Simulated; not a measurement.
Task: These are the eigenvalues of the occupied orbitals of an atom or ion with whole-number occupations (hartree). Calculated with a radial shooting solver on a logarithmic mesh with Libxc functionals: Dirac Kohn-Sham, exchange-only PBE, spin-unpolarised, spherical densities, finite nucleus; Fermi nuclear charge, rms radius of each element as measured or else 0.836 A^(1/3) + 0.57 fm.

1s1/2: -3707.568
2s1/2: -750.5108
2p1/2: -726.1185
2p3/2: -624.9192
3s1/2: -250.7372
3p1/2: -239.8872
3p3/2: -216.2790
3d3/2: -198.9995
3d5/2: -194.0050
4s1/2: -117.0575
4p1/2: -112.2691
4p3/2: -104.5411
4d3/2: -97.08948

Which element is it, and in what charge state? The configuration may be excited. Open shells, if any, fill j = l - 1/2 first.

Result: Z = 86, radon, charge +49: Rn49+ in [Kr] 4d1. The list shows which subshells hold electrons but not how many an open one holds; the 1s level, -3707.6 hartree, gives Z - s = 86.1 by -(Z - s)^2/2, which with screening and relativity narrows Z to a few neighbours, and the depths of the outer levels then fix element, charge and occupations together.

Timing: the run behind this needed 0.08 s of wall time on one thread (processor not recorded).
